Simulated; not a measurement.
Reactions of H4SeSn, SMILES `[SeH][SnH3]`.

Program: an electronic-structure code. Geometries: PBE0-D4/def2-TZVP. ΔE: electronic, gas phase. CCSD(T)/CBS is the MP2 limit (def2-TZVPP, def2-QZVPP) plus CCSD(T) − MP2 in def2-TZVPP, frozen cores. This one scheme is used for every species, atoms too. No spin–orbit coupling; open shells (•) take unrestricted orbitals. def2 core potentials past Kr. Bonds to Ge, Se, Sn are less sure, by a few kJ/mol each and by 10 to 20 or more in all where they break to atoms, as the def2 sets lack core-valence functions. Scalar relativity is left out up to krypton. Each species was taken in one conformer, which may not be the lowest.

(1) Order these by ΔE at CCSD(T)/CBS, lowest first. (An estimate is asked.)
A. `[SeH][SnH3]` + `C1=NCC1` → `[SeH]C1CC=N1` + `[SnH4]`
B. `[SeH][SnH3]` + `B[CH2][GeH2][NH2]` → `B[CH2][GeH2][SeH]` + `[NH2][SnH3]`
C. `[SeH][SnH3]` + CH₃SH → `C[S][SnH3]` + H₂Se
D. `[SeH][SnH3]` + `O[SiH3]` → `[SiH3][O][SnH3]` + H₂Se
E. `[SeH][SnH3]` + `[F][AlH2]` → `[F][AlH][SeH]` + `[SnH4]`
F. `[SeH][SnH3]` + H• → `[SeH][SnH2]`• + H₂
G. `[SeH][SnH3]` + CH₃OH → `C[O][SnH3]` + H₂Se
H. `[SeH][SnH3]` + `F[C](F)F`• → `[SeH][SnH2]`• + `FC(F)F`

Largest T1 diagnostic: 0.015, for `[SeH][SnH2]`•.

Results:

(1) H (-1.55 eV), F (-1.36 eV), E (-0.45 eV), C (+0.23 eV), B (+0.32 eV), D (+0.44 eV), G (+0.67 eV), A (+1.23 eV).

Wall times of runs on species here (2 to 12 atoms): PBE0-D4/def2-TZVPP single point (20 runs), 0.05 to 4.6 s each; PBE0-D4/def2-TZVP vibrational analysis (19 runs), 0.15 s to 3.4 min each. They ran on 2 to 4 threads of various AMD EPYC, Arm Neoverse and Intel Xeon processors (where recorded). Some hosts were shared, so the times are rough. The program was a development build.
